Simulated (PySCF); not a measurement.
Electronic absorption of (HZn-mu-OMe)2

Compound: (HZn-mu-OMe)2, C2H8O2Zn2 (singlet state).
Bonds: Zn1–O3, Zn1–O7, O3–C4, O3–Zn5, Zn5–O7, O7–C8. Hydrogens: H2 on Zn1; H9, H10, H11 on C4; H6 on Zn5; H12, H13, H14 on C8.

Method used: PySCF, TDDFT B3LYP/def2-SVPD, vertical, gas phase, core orbitals frozen in the response. Isolated species at its PBE0-D3(BJ)/def2-SVP geometry, gas phase.

Problem. Predict the UV-vis stick spectrum at this level.

Solution. 

```tsv
state	E (eV)	E (kJ/mol)	λ (nm)	f	|μ| (D)	main configurations (H = HOMO, L = LUMO)
S1	6.13	591	202.3	0.0019	0.29	H→L+1 (66%), H→L (31%)
S2	6.32	609	196.3	0.0041	0.41	H-1→L (88%), H-1→L+1 (11%)
S3	6.36	613	195.1	0.032	1.16	H→L (66%), H→L+1 (31%)
S4	6.49	626	191.1	0.0063	0.51	H→L+3 (74%), H-3→L+1 (14%)
S5	6.49	626	191.0	0.0001	0.05	H→L+2 (90%)
S6	6.57	634	188.7	0.0001	0.06	H-2→L (48%), H-2→L+1 (22%), H-1→L+3 (22%)
S7	6.63	640	186.9	0.0002	0.09	H-2→L (47%), H-2→L+1 (41%), H-1→L+3 (10%)
S8	6.64	641	186.6	0.127	2.24	H-1→L+2 (62%), H-1→L+1 (24%)
S9	6.66	642	186.3	0.201	2.82	H-1→L+1 (60%), H-1→L+2 (25%)
S10	6.79	655	182.7	0.0008	0.17	H-1→L+3 (65%), H-2→L+1 (32%)
S11	6.83	659	181.4	0.016	0.79	H-3→L (64%), H-3→L+1 (17%), H→L+3 (11%)
S12	6.93	669	178.9	0.022	0.90	H-3→L+1 (65%), H-3→L (27%)
S13	6.98	673	177.7	0.0008	0.17	H-2→L+2 (99%)
S14	7.04	679	176.2	0.0081	0.55	H-2→L+3 (90%)
S15	7.14	689	173.7	0.0004	0.12	H-3→L+3 (88%), H→L+4 (9%)
```

Triplets, Tamm–Dancoff:

```json
{"state": "T1", "E (eV)": "5.83", "λ (nm)": "212.6", "main configurations (H = HOMO, L = LUMO)": "H-1→L+1 (64%), H-1→L (27%)"}
{"state": "T2", "E (eV)": "5.90", "λ (nm)": "210.1", "main configurations (H = HOMO, L = LUMO)": "H→L (67%), H→L+1 (29%)"}
{"state": "T3", "E (eV)": "6.00", "λ (nm)": "206.6", "main configurations (H = HOMO, L = LUMO)": "H→L+1 (66%), H→L (31%)"}
{"state": "T4", "E (eV)": "6.02", "λ (nm)": "205.9", "main configurations (H = HOMO, L = LUMO)": "H-1→L (61%), H-1→L+1 (26%), H-4→L+2 (10%)"}
```

The lowest singlet comes at 202 nm (591 kJ/mol) in the ultraviolet; it is very weak; its leading configuration is HOMO→LUMO+1 (66%). The strongest level in the table is S9 at 6.66 eV (186 nm, f = 0.201). S4/S5 lie within about 0.01 eV of each other. For S1 the Löwdin share of zinc is at most 16% in HOMO and 51% in LUMO+1; for S9 the Löwdin share of zinc is 32% in HOMO-1 and 51% in LUMO+1. The oscillator strengths of these states sum to 0.421; summed over the whole spectrum of an exact calculation they would give the number of electrons, 96 (Thomas–Reiche–Kuhn). Of the 15 states listed, 5 reach f = 0.01 and 4 stay under 0.0005. The listed states span 1.01 eV, and the widest gap between neighbours is 0.19 eV (S1 to S2). Singlets were solved by full linear response, triplets in the Tamm–Dancoff approximation.

Time and hardware: the TDDFT B3LYP/def2-SVPD run behind this (14 atoms in its input) took 2.4 min on one thread of Intel Xeon at 2.5 GHz, with a peak memory of 0.97 GiB. The host was shared with other jobs, which can slow a run.
